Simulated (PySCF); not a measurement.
Al(H)2(Cl)(SH2) (AlClH₄S), SMILES S.[AlH2][Cl] (of its parts, which are bonded in the computed structure), neutral, multiplicity 1. Atoms are numbered in the order given.

```xyz
7

Al    -1.0515     0.3087     0.0000
H     -1.7690     0.0946     1.3874
H     -1.7690     0.0946    -1.3874
Cl     0.5930     1.6864     0.0000
S      0.3018    -1.8680     0.0000
H      1.1488    -1.4910     0.9746
H      1.1488    -1.4910    -0.9746
```
Charge 0, spin multiplicity 1.

Coordinates come from a B3LYP-D3(BJ)/def2-TZVP optimisation.

The numbers are results of B3LYP/def2-TZVPD (PySCF), not measurements.

ESP charges are fitted to the potential on shells at 1.4 to 2.0 van der Waals radii. Atomic charges (e):

| atom | ESP fit | IAO | meta-Löwdin |
|---|---|---|---|
| Al1 | 0.69 | 0.61 | 0.46 |
| H2 | -0.26 | -0.23 | -0.17 |
| H3 | -0.26 | -0.23 | -0.17 |
| Cl4 | -0.39 | -0.43 | -0.41 |
| S5 | -0.12 | 0.02 | 0.02 |
| H6 | 0.17 | 0.13 | 0.13 |
| H7 | 0.17 | 0.13 | 0.13 |
